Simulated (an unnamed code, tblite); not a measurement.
Series Mo(O)2X2: gap (eV) at several levels, gas phase, relaxed structures; the unnamed code, xTB through tblite. Core potentials for Mo in the def2 sets, no spin–orbit coupling. Names give formal oxidation states. The structures are stationary points that may keep the symmetry of their start. Remarks come from the PBE and PBE0 runs and from stability tests at other levels; not every state was tested.

| species | state | geometry | GFN1-xTB | GFN2-xTB | PBE-D4/def2-SVP | PBE-D4/def2-TZVP | PBE0-D4/def2-TZVP | remarks |
| --- | --- | --- | --- | --- | --- | --- | --- | --- |
| MoO2Br2 (MoBr2O2) | singlet | B3LYP-D4/def2-SVP | 3.96 | 3.07 | 3.41 | 3.42 | 5.23 | restricted SCF unstable in HF |
| MoO2Cl2 (MoCl2O2) | singlet | PBE-D4/def2-SVP | 4.45 | 3.29 | 3.75 | 3.72 | 5.94 | restricted SCF unstable in HF |
| MoO2F2 | singlet | PBE-D4/def2-SVP | 4.92 | 3.48 | 4.20 | 4.21 | 6.57 | – |
| MoO2(OH)2 (MoO4H2) | singlet | PBE0-D4/def2-SVP | 5.54 | 4.19 | 4.63 | 4.62 | 7.02 | – |
| MoO2(NH2)2 (MoN2O2H4) | singlet | PBE0-D4/def2-SVP | 4.15 | 4.29 | 3.69 | 3.71 | 5.91 | – |
| MoO2(CH3)2 (C2H6MoO2) | singlet | r2SCAN-D4/def2-SVP | 3.43 | 3.12 | 3.71 | 3.69 | 5.83 | – |
| MoO2(CH2SiH3)2 (C2H10MoO2Si2) | singlet | PBE-D4/def2-SVP | 3.48 | 3.03 | 3.61 | 3.59 | 5.64 | – |
| MoO2(NMe2)2 (C4H12MoN2O2) | singlet | PBE-D4/def2-SVP | 3.21 | 3.23 | 2.91 | 2.89 | 4.89 | – |
| MoO2(OiPr)2 (C6H14MoO4) | singlet | PBE-D4/def2-SVP | 5.02 | 3.98 | 4.23 | 4.23 | 6.49 | – |
| MoO2(OtBu)2 (C8H18MoO4) | singlet | PBE-D4/def2-SVP | 5.00 | 3.96 | 4.21 | 4.21 | 6.44 | – |
| MoO2(NHtBu)2 (C8H20MoN2O2) | singlet | PBE-D4/def2-SVP | 3.56 | 3.62 | 2.91 | 2.91 | 4.97 | – |

Q: Estimate the column for r2SCAN-D4/def2-TZVP.

A: MoO2Br2 (MoBr2O2) 3.73; MoO2Cl2 (MoCl2O2) 4.08; MoO2F2 4.58; MoO2(OH)2 (MoO4H2) 5.03; MoO2(NH2)2 (MoN2O2H4) 4.09; MoO2(CH3)2 (C2H6MoO2) 4.05; MoO2(CH2SiH3)2 (C2H10MoO2Si2) 3.95; MoO2(NMe2)2 (C4H12MoN2O2) 3.17; MoO2(OiPr)2 (C6H14MoO4) 4.60; MoO2(OtBu)2 (C8H18MoO4) 4.57; MoO2(NHtBu)2 (C8H20MoN2O2) 3.23.

Over the 11 species that have every level, the mean is 4.25 at GFN1-xTB, 3.57 at GFN2-xTB, 3.75 at PBE-D4/def2-SVP, 3.74 at PBE-D4/def2-TZVP, 4.10 at r2SCAN-D4/def2-TZVP, 5.90 at PBE0-D4/def2-TZVP. Orbital gaps grow with the share of exact exchange and aren't one observable across functionals.

Time and hardware: various AMD EPYC, Arm Neoverse and Intel Xeon processors. B3LYP-D4/def2-SVP relaxation in the unnamed code (5 atoms), 8.5 s on 4 threads; r2SCAN-D4/def2-TZVP single point in the unnamed code (26 runs, 5 to 33 atoms), 2.2 s to 2.1 min each on 2 to 4 threads, plus one NVIDIA H100 GPU for 2 of the runs; PBE0-D4/def2-SVP relaxation in the unnamed code (2 runs, 7 to 9 atoms), 20 to 46 s each on 2 to 4 threads. The hosts and some GPUs were shared with other jobs. The unnamed code was a development build.
